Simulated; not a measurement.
An input meant for `C=CCCCCCCCCC[S][Au]` (charge 0, singlet).

```yaml
crystal:
  periodic: [false, false, false]
  atoms:
    - {symbol: C, position_ang: [-5.772036, -0.616148, 0.599249]}
    - {symbol: C, position_ang: [-4.877676, 0.062175, -0.140760]}
    - {symbol: C, position_ang: [-3.918799, -0.558919, -1.119399]}
    - {symbol: C, position_ang: [-2.435774, -0.464614, -0.703846]}
    - {symbol: C, position_ang: [-1.887692, 0.964301, -0.609027]}
    - {symbol: C, position_ang: [-0.414442, 1.051763, -0.186481]}
    - {symbol: C, position_ang: [0.581622, 0.483407, -1.205553]}
    - {symbol: C, position_ang: [2.056532, 0.655985, -0.817793]}
    - {symbol: C, position_ang: [2.489754, -0.140318, 0.418566]}
    - {symbol: C, position_ang: [3.978278, 0.015751, 0.746614]}
    - {symbol: C, position_ang: [4.406636, -0.792715, 1.968548]}
    - {symbol: S, position_ang: [6.135365, -0.549444, 2.526164]}
    - {symbol: Au, position_ang: [7.375263, -1.270912, 0.763295]}
    - {symbol: H, position_ang: [-6.441805, -0.106122, 1.309800]}
    - {symbol: H, position_ang: [-5.870741, -1.713158, 0.519153]}
    - {symbol: H, position_ang: [-4.819447, 1.160357, -0.021567]}
    - {symbol: H, position_ang: [-4.188239, -1.626311, -1.266381]}
    - {symbol: H, position_ang: [-4.037104, -0.064600, -2.111261]}
    - {symbol: H, position_ang: [-2.303674, -0.973539, 0.277214]}
    - {symbol: H, position_ang: [-1.835308, -1.046782, -1.435614]}
    - {symbol: H, position_ang: [-2.021721, 1.474570, -1.590790]}
    - {symbol: H, position_ang: [-2.497156, 1.542870, 0.117906]}
    - {symbol: H, position_ang: [-0.293270, 0.535131, 0.791644]}
    - {symbol: H, position_ang: [-0.155598, 2.117278, 0.003071]}
    - {symbol: H, position_ang: [0.379117, -0.597816, -1.373845]}
    - {symbol: H, position_ang: [0.405853, 0.978276, -2.186576]}
    - {symbol: H, position_ang: [2.270242, 1.736170, -0.649739]}
    - {symbol: H, position_ang: [2.695532, 0.354592, -1.676908]}
    - {symbol: H, position_ang: [2.254306, -1.217655, 0.260251]}
    - {symbol: H, position_ang: [1.888406, 0.172097, 1.300830]}
    - {symbol: H, position_ang: [4.225791, 1.086305, 0.913469]}
    - {symbol: H, position_ang: [4.595127, -0.305993, -0.123456]}
    - {symbol: H, position_ang: [3.832417, -0.471354, 2.868403]}
    - {symbol: H, position_ang: [4.200233, -1.874610, 1.834800]}
basis:
  gaussian: {orbitals: def2-SVPD, fitting: {mean_field: cc-pVTZ-jkfit}}
hamiltonian: {xc: {name: revPBE}, dispersion: d3bjatm}
scf: {lower_state_search: off}
```

```sh
$ dft run in.yaml --threads 4 --pin off --events-out ev --progress --plain --max-ram 6963MiB
```

Predict how the program answers.

The program refused the input.
```
Functional definition: revPBE
Error: [file] the basis set cc-pVTZ-JKFIT has no functions for Au
```

Timing: the run behind this (34 atoms in its input) lasted 0.05 s of wall time on 4 threads of Arm Neoverse V2. The host was shared with other jobs. The program was a development build.
